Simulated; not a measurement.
All-electron atom: the samarium ion Sm6+ in [Xe] 4f1 5d1 (not the ground configuration).

All-electron calculation, scalar-relativistic Kohn-Sham, PBE, spin-polarised, spherical densities, finite nucleus; open shells are filled with parallel spins first (spin-orbit coupling, left out, can overturn this in heavy ions); Fermi nuclear charge, rms radius 5.0819 fm. Program: a radial shooting solver on a logarithmic mesh with Libxc functionals.

Energy parts (eV):
part                      energy
total                 -283454.89
kinetic                303004.32
electron-nucleus      -683882.37
Hartree                103704.52
exchange-correlation    -6281.36

Orbitals (lengths in bohr, moments of r in powers of bohr; <r^-3> diverges for s and p1/2; r(max) is where P^2 peaks):
| orbital | occ. | eigenvalue (eV) | r(max) | <r^2> | <r^-3> |
|---|---|---|---|---|---|
| 1s up | 1 | -46782.72 | 0.01449 | 0.0007049 | - |
| 1s down | 1 | -46782.73 | 0.01449 | 0.0007049 | - |
| 2s up | 1 | -7741.526 | 0.08216 | 0.01112 | - |
| 2s down | 1 | -7741.429 | 0.08216 | 0.01112 | - |
| 2p up | 3 | -6917.900 | 0.06636 | 0.008924 | 10160 |
| 2p down | 3 | -6917.826 | 0.06636 | 0.008923 | 10160 |
| 3s up | 1 | -1791.859 | 0.2338 | 0.07430 | - |
| 3s down | 1 | -1791.337 | 0.2337 | 0.07427 | - |
| 3p up | 3 | -1534.391 | 0.2292 | 0.07440 | 2099 |
| 3p down | 3 | -1533.867 | 0.2291 | 0.07436 | 2100 |
| 3d up | 5 | -1185.380 | 0.1880 | 0.06283 | 284.6 |
| 3d down | 5 | -1184.941 | 0.1879 | 0.06279 | 284.7 |
| 4s up | 1 | -446.5576 | 0.5364 | 0.3681 | - |
| 4s down | 1 | -445.3409 | 0.5364 | 0.3682 | - |
| 4p up | 3 | -360.5089 | 0.5582 | 0.4107 | 483.6 |
| 4p down | 3 | -359.3163 | 0.5583 | 0.4108 | 483.1 |
| 4d up | 5 | -239.5244 | 0.5778 | 0.4805 | 56.39 |
| 4d down | 5 | -238.3450 | 0.5779 | 0.4807 | 56.32 |
| 4f up | 1 | -107.1506 | 0.5637 | 0.6558 | 9.085 |
| 4f down | 0 | -105.9482 | 0.5640 | 0.6564 | 9.081 |
| 5s up | 1 | -127.5408 | 1.176 | 1.760 | - |
| 5s down | 1 | -126.3827 | 1.175 | 1.759 | - |
| 5p up | 3 | -102.3257 | 1.286 | 2.154 | 96.03 |
| 5p down | 3 | -101.1469 | 1.286 | 2.156 | 96.15 |
| 5d up | 1 | -68.3703 | 1.523 | 3.183 | 9.075 |
| 5d down | 0 | -67.2270 | 1.523 | 3.203 | 9.031 |

The highest occupied level is 5d up at -68.370 eV. The configuration is held as typed, so some empty levels lie below it. The spin density at the nucleus is -2.773 e/bohr^3 (1s -0.019, 2s -0.487, 3s -2.858, 4s 1.171, 5s -0.581). Spin moment in Bohr magnetons: 2. Summed over all electrons, <r^2> = 29.60 bohr^2, which gives a Langevin (diamagnetic) susceptibility term of -23.4 x 10^-6 cm^3/mol.

Cost: the run behind this took 0.26 s of wall time on one thread (processor not recorded).
